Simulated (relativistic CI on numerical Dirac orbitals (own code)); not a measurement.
**What each ingredient does to the levels of Th LXVII**

Base calculation: Dirac-Coulomb-Breit CI, separate exchange-only KLI orbitals for each configuration, a model potential for QED, unscaled Slater integrals.

Configuration list (outside the closed core [Ne]): 3s2.3p6.3d6, 3s2.3p5.3d7, 3s2.3p4.3d8, 3s.3p6.3d7, 3p6.3d8, 3s.3p5.3d8, 3s2.3p6.3d5.4s, 3s2.3p6.3d5.4p, 3s2.3p4.3d7.4s, 3s2.3p6.3d5.4d, 3s2.3p5.3d6.4s, 3s2.3p6.3d5.4f, 3s2.3p6.3d4.4s2, 3s.3p6.3d6.4s, 3p6.3d7.4s, 3s2.3p6.3d5.5s. Levels of other configurations are missing.

The lowest level and the first level of each name with at least 55 % of one term (blank where a level has no safe partner in the second run):

```tsv
Level	Base (eV)	Shift (eV)
3s2.3p6.3d6 3F_4	0.000	0.000
3s2.3p6.3d6 3P_0	37.047	+0.213
3s2.3p6.3d6 3H_6	178.786	-0.191
3s2.3p6.3d6 3G_5	179.329	-0.129
3s2.3p6.3d6 3P_1	212.031	+0.235
3s2.3p6.3d6 3F_3	212.718	+0.164
3s2.3p6.3d6 5D_2	344.734	+0.001
3s2.3p6.3d6 5D_0	348.068	-0.179
3s2.3p6.3d6 3H_5	356.546	-0.176
3s2.3p6.3d6 1I_6	359.910	-0.239
3s2.3p6.3d6 1S_0	441.721	+0.275
3s2.3p5.3d7 5G°_6	590.474	-0.247
3s2.3p5.3d7 3P°_0	605.284	+1.019
3s2.3p5.3d7 3F°_4	625.664	+0.288
```

At this charge energies of transitions that change n are usually good to better than 1 %, and those within a shell (Δn = 0) to a few per cent.

Task: One thing was changed in a second run, which moved the levels as shown. Which?
A. Breit term removed
B. only the first 3 configurations
C. QED terms removed

Result: B. Only the first 3 configurations. With fewer configurations the levels that remain lose their mixing partners.

LS names give the leading component of a level, which can be under half, so a name can repeat, a term be missing and a line seem to break the LS rules.

Run times: of two timed runs behind this, the shorter took 0.27 s of wall time and the longer 1.6 s, on one thread (processor not recorded).
